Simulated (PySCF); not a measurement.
Compound: cyclo-(Cl2SiCH2)2, C2H4Cl4Si2.
Structure used (PBE0-D3(BJ)/def2-SVP), in Å, numbered top down from 1:
```xyz
12
C2H4Cl4Si2 angstrom
Si    -1.226   -0.129   -0.371
Cl    -2.306    1.342   -1.323
Cl    -2.392   -1.803   -0.108
C     -0.407    0.462    1.221
Si     1.244    0.126    0.375
Cl     2.377   -1.304    1.330
Cl     2.364    1.827    0.085
C      0.425   -0.493   -1.206
H     -0.594    1.513    1.487
H     -0.606   -0.172    2.099
H      0.603   -1.555   -1.433
H      0.634    0.106   -2.105
```

Computed, not measured: TDDFT CAM-B3LYP/def2-SVPD, vertical, gas phase, core orbitals frozen in the response in PySCF.

Transition dipole moments from the ground state, in atomic units and in the frame of the coordinates above (overall signs are arbitrary), for the states with f of 0.002 or more among the lowest 7:

| state | E (eV) | μx | μy | μz |
| --- | --- | --- | --- | --- |
| S5 | 7.715 | 1.196 | 0.123 | 0.358 |
| S6 | 7.784 | 0.145 | -0.178 | -0.441 |
| S7 | 7.939 | 0.001 | -0.536 | 0.217 |

Problem. What oscillator strength does each state have?

Solution. f = (2/3) ΔE |μ|² with ΔE in hartree (27.2114 eV).

| state | \|μ\|² (au) | \|μ\| (D) | f |
| --- | --- | --- | --- |
| S5 | 1.574 | 3.19 | 0.298 |
| S6 | 0.247 | 1.26 | 0.047 |
| S7 | 0.334 | 1.47 | 0.065 |

Problem. What angle do the transition dipoles of S5 and S6 make?

Solution. |cos θ| = |μa·μb| / (|μa| |μb|) = 0.01, so θ ≈ 89° (taken between 0 and 90°, since the signs are arbitrary).

Problem. What peak molar absorption coefficient would the strongest computed level give as a lone Gaussian band 0.5 eV wide at half height?

Solution. ε(max) = 2.175×10⁸ f / FWHM, with the width in cm⁻¹. S5: 2.175×10⁸ × 0.2976 / 4033 ≈ 16000 L mol⁻¹ cm⁻¹.

The vertical ionisation energy (ΔSCF) is 10.44 eV, 2.50 eV above S7.

One conformer stands for the species.

The TDDFT CAM-B3LYP/def2-SVPD run behind this (12 atoms in its input) took 7 min (wall time) on one thread of Arm Neoverse N1, with a peak memory of 1.4 GiB. The host was shared with other jobs.
